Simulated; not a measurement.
Molecular dynamics of Cl2H2OSn

Input:

```yaml
crystal:
  periodic: [false, false, false]
  atoms:
    - { symbol: Sn, position_ang: [-0.101866, -0.205997, -0.044861] }
    - { symbol: Cl, position_ang: [0.076952, -0.162672, 2.311001] }
    - { symbol: O, position_ang: [1.678994, -0.62838, -0.82832] }
    - { symbol: H, position_ang: [2.347398, 0.021075, -0.530596] }
    - { symbol: Cl, position_ang: [-0.739609, 1.970598, -0.707855] }
    - { symbol: H, position_ang: [-1.203568, -1.399924, -0.593268] }
basis:
  gaussian: { orbitals: def2-SVP }
hamiltonian:
  xc: pbe
md:
  timestep: 1.0
  n_steps: 250
  ensemble: nve
  temperature: 2000.0
  initial_velocities: maxwell_boltzmann
  seed: 682150
```

Run as:

```bash
$ dft run input.yaml --threads 2 --pin off --max-ram 3072MiB --backend cpu --events-out ev --progress --plain --runs-dir out
```

It starts from a relaxed structure.

Output, in part (one step line in 9, the closing report, with atoms numbered from 0):

```
md step     0: t =     0.00 fs  T =  2000.0 K  F+E_penalty+E_count = -32936.75533999 eV  E_kin = 1.034080 eV  conserved = -32935.72126000 eV  (26 SCF iters)
md step     9: t =     9.00 fs  T =   804.4 K  F+E_penalty+E_count = -32936.13320584 eV  E_kin = 0.415895 eV  conserved = -32935.71731133 eV  (26 SCF iters)
md step    18: t =    18.00 fs  T =  1169.0 K  F+E_penalty+E_count = -32936.32568512 eV  E_kin = 0.604439 eV  conserved = -32935.72124619 eV  (27 SCF iters)
md step    27: t =    27.00 fs  T =   698.1 K  F+E_penalty+E_count = -32936.07983409 eV  E_kin = 0.360929 eV  conserved = -32935.71890545 eV  (24 SCF iters)
md step    36: t =    36.00 fs  T =  1176.4 K  F+E_penalty+E_count = -32936.32653550 eV  E_kin = 0.608236 eV  conserved = -32935.71829999 eV  (25 SCF iters)
md step    45: t =    45.00 fs  T =  1137.8 K  F+E_penalty+E_count = -32936.30887926 eV  E_kin = 0.588274 eV  conserved = -32935.72060525 eV  (28 SCF iters)
md step    54: t =    54.00 fs  T =   803.0 K  F+E_penalty+E_count = -32936.13444885 eV  E_kin = 0.415187 eV  conserved = -32935.71926229 eV  (25 SCF iters)
md step    63: t =    63.00 fs  T =   866.0 K  F+E_penalty+E_count = -32936.16716761 eV  E_kin = 0.447779 eV  conserved = -32935.71938895 eV  (28 SCF iters)
md step    72: t =    72.00 fs  T =   334.9 K  F+E_penalty+E_count = -32935.89025646 eV  E_kin = 0.173150 eV  conserved = -32935.71710640 eV  (25 SCF iters)
md step    81: t =    81.00 fs  T =  1241.1 K  F+E_penalty+E_count = -32936.36160924 eV  E_kin = 0.641675 eV  conserved = -32935.71993400 eV  (27 SCF iters)
md step    90: t =    90.00 fs  T =   774.0 K  F+E_penalty+E_count = -32936.11672750 eV  E_kin = 0.400171 eV  conserved = -32935.71655610 eV  (24 SCF iters)
md step    99: t =    99.00 fs  T =  1678.7 K  F+E_penalty+E_count = -32936.58996752 eV  E_kin = 0.867934 eV  conserved = -32935.72203332 eV  (25 SCF iters)
md step   108: t =   108.00 fs  T =   762.6 K  F+E_penalty+E_count = -32936.11345689 eV  E_kin = 0.394296 eV  conserved = -32935.71916137 eV  (25 SCF iters)
md step   117: t =   117.00 fs  T =   937.0 K  F+E_penalty+E_count = -32936.20252860 eV  E_kin = 0.484482 eV  conserved = -32935.71804639 eV  (25 SCF iters)
md step   126: t =   126.00 fs  T =  1408.9 K  F+E_penalty+E_count = -32936.44902914 eV  E_kin = 0.728465 eV  conserved = -32935.72056422 eV  (26 SCF iters)
md step   135: t =   135.00 fs  T =  1367.6 K  F+E_penalty+E_count = -32936.42609077 eV  E_kin = 0.707107 eV  conserved = -32935.71898377 eV  (24 SCF iters)
md step   144: t =   144.00 fs  T =  1245.8 K  F+E_penalty+E_count = -32936.36394655 eV  E_kin = 0.644122 eV  conserved = -32935.71982421 eV  (28 SCF iters)
md step   153: t =   153.00 fs  T =   408.4 K  F+E_penalty+E_count = -32935.92854282 eV  E_kin = 0.211146 eV  conserved = -32935.71739645 eV  (27 SCF iters)
md step   162: t =   162.00 fs  T =  1095.8 K  F+E_penalty+E_count = -32936.28565785 eV  E_kin = 0.566553 eV  conserved = -32935.71910512 eV  (27 SCF iters)
md step   171: t =   171.00 fs  T =   436.5 K  F+E_penalty+E_count = -32935.94317612 eV  E_kin = 0.225673 eV  conserved = -32935.71750286 eV  (26 SCF iters)
md step   180: t =   180.00 fs  T =  1232.1 K  F+E_penalty+E_count = -32936.35742201 eV  E_kin = 0.637059 eV  conserved = -32935.72036256 eV  (28 SCF iters)
md step   189: t =   189.00 fs  T =  1194.9 K  F+E_penalty+E_count = -32936.33632839 eV  E_kin = 0.617809 eV  conserved = -32935.71851921 eV  (25 SCF iters)
md step   198: t =   198.00 fs  T =  1089.6 K  F+E_penalty+E_count = -32936.28084892 eV  E_kin = 0.563348 eV  conserved = -32935.71750095 eV  (28 SCF iters)
md step   207: t =   207.00 fs  T =   933.7 K  F+E_penalty+E_count = -32936.20281059 eV  E_kin = 0.482771 eV  conserved = -32935.72003978 eV  (27 SCF iters)
md step   216: t =   216.00 fs  T =   839.6 K  F+E_penalty+E_count = -32936.15275733 eV  E_kin = 0.434117 eV  conserved = -32935.71864058 eV  (25 SCF iters)
md step   225: t =   225.00 fs  T =  1312.2 K  F+E_penalty+E_count = -32936.39762637 eV  E_kin = 0.678467 eV  conserved = -32935.71915891 eV  (23 SCF iters)
md step   234: t =   234.00 fs  T =   832.1 K  F+E_penalty+E_count = -32936.14703758 eV  E_kin = 0.430231 eV  conserved = -32935.71680676 eV  (24 SCF iters)
md step   243: t =   243.00 fs  T =  1160.9 K  F+E_penalty+E_count = -32936.31825226 eV  E_kin = 0.600212 eV  conserved = -32935.71803976 eV  (28 SCF iters)
md step   250: t =   250.00 fs  T =  1047.4 K  F+E_penalty+E_count = -32936.26403127 eV  E_kin = 0.541549 eV  conserved = -32935.72248200 eV  (28 SCF iters)
Total energy: -32936.26406788 eV, -1210.3853794931 hartree
Atom 0 at    -0.176913    -0.217191    -0.011317 Å, force    -0.090052     1.285319     0.492832 eV/Å
Atom 1 at     0.242877    -0.357954     2.335049 Å, force    -0.312388     0.171946    -0.386981 eV/Å
Atom 2 at     1.734350    -0.403724    -0.578672 Å, force    -0.758831    -0.245232    -1.019313 eV/Å
Atom 3 at     1.548668    -0.405851    -1.556344 Å, force     0.851884     0.027143     0.318958 eV/Å
Atom 4 at    -0.651177     2.114755    -0.933262 Å, force     0.094645    -1.578988     0.666293 eV/Å
Atom 5 at    -1.390730    -1.422402    -0.398798 Å, force     0.214742     0.339813    -0.071789 eV/Å
Dipole moment:    -0.315041    -0.486919    -0.445248 e Å
```

The run went to its last step. The conserved energy stayed within 0.87 meV per atom of its start (net change -0.2 meV per atom), so the integration is sound. Over the second half the temperature averaged 0.51 of the 2000 K drawn at the start: a run that starts near a minimum puts about half its kinetic energy into the potential. A run of 0.25 ps of so small a system gives no equilibrium averages.

The same pairs are bonded in the first frame and the last. Pairs count as bonded within 1.25 times the sum of covalent radii (0.12 Å more for H–H).

Last frame:

```xyz
6
Properties=species:S:1:pos:R:3
Sn -0.177 -0.217 -0.011
Cl 0.243 -0.358 2.335
O 1.734 -0.404 -0.579
H 1.549 -0.406 -1.556
Cl -0.651 2.115 -0.933
H -1.391 -1.422 -0.399
```

The run took 5.1 min on 2 threads of Arm Neoverse V1, with other jobs on the host, peak memory 0.13 GiB.
